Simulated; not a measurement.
Eu V, configuration [Xe] 4f5. Calculated with a radial shooting solver on a logarithmic mesh with Libxc functionals: scalar-relativistic Kohn-Sham, BP86, spin-polarised, spherical densities, finite nucleus; open shells are filled with parallel spins first (spin-orbit coupling, left out, can overturn this in heavy ions); Fermi nuclear charge, rms radius 5.1115 fm.

Normalised radial functions P(r) = r R(r), r in bohr:

```
   r/bohr * 4d down, o 5s down, + 4f up (the largest magnitude, 1.38, reaches the edge; | marks zero, & curves that meet)
 0.001409                             &o
 0.002171                             & o
 0.003317                             & o
  0.00511                             &  o
 0.007808                             &  o
  0.01193                             &  o
  0.01838                             & o
  0.02808                             &*
  0.04326                         o   +  *
   0.0661                        o    +      *
   0.1018                            o| +          *
   0.1556                             |   + o        *
   0.2377                             |    o*   +
   0.3662              *      o       |                 +
   0.5595  *                   o      |                     +
   0.8619           *                 |            o    +
    1.317                       *     |          +        o
    2.029                            *|   +    o
      3.1                             *&
    4.737                             &
```

4d down: eigenvalue -184.74 eV, 1 radial node at r = 0.273 bohr, <r> = 0.648 bohr, 90 % of the charge inside 0.972 bohr. 5s down: eigenvalue -87.975 eV, 4 radial nodes at r = 0.0272, 0.108, 0.282, 0.666 bohr, <r> = 1.33 bohr, 90 % of the charge inside 1.89 bohr. 4f up: eigenvalue -54.497 eV, 0 radial nodes, <r> = 0.816 bohr, 90 % of the charge inside 1.36 bohr.

Cost: the run behind this took 0.24 s of wall time on one thread (processor not recorded).
